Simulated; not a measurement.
Reaction (substitution at a C–O bond): `C[O][GaH][OH]` + `C=C1N[SiH2]1` → `C=C1[SiH2]N1C` + `[OH][GaH][OH]`

Isolated molecules relaxed with PBE0-D4/def2-TZVP; ΔE leaves out vibrations. CBS: MP2 limit from def2 TZ/QZ plus the TZ coupled-cluster correction, frozen cores. DFT in def2-TZVPP. For Ga outer-core shells are correlated without core-valence functions, which leaves a few kJ/mol of doubt a bond. Scalar relativity is left out up to krypton. Each species was taken in one conformer, which may not be the lowest.

| species | ωB97X-V energy (Eh) |
| --- | --- |
| `C[O][GaH][OH]` | -2116.30009 |
| `C=C1N[SiH2]1` | -423.37225 |
| `C=C1[SiH2]N1C` | -462.68456 |
| `[OH][GaH][OH]` | -2077.00399 |

(1) Work out ΔE.

Largest T1 diagnostic among the species: 0.015.

Answers

(1) ΔE = (-462.68456) + (-2077.00399) − (-2116.30009) − (-423.37225) = -0.01621 Eh = -42.6 kJ/mol. CCSD(T)/CBS gives -45.7 kJ/mol.

Leaving LDA and LC-ωPBE aside and taking each functional with its dispersion term where it has one, the values, not all of them listed here, spread over 6.2 kJ/mol, from PBE-QIDH to B97M-V. LDA lies −3.3 kJ/mol from PBE without D4. At CCSD(T), def2-SVP lies +3.6 kJ/mol from the extrapolated value and def2-TZVPP +1.6 kJ/mol.

Wall times of runs on species here (6 to 12 atoms): LC-wPBE/def2-TZVPP single point (4 runs), 1 to 2.8 s each on 2 to 4 threads; PBE0-D4/def2-TZVP vibrational analysis (4 runs), 31 s to 2.4 min each on 2 to 4 threads, plus one NVIDIA H100 GPU for one of the runs. They ran on AMD EPYC 7R13 or Arm Neoverse V1 (where recorded). Some hosts and some GPUs were shared, and the program was a development build.
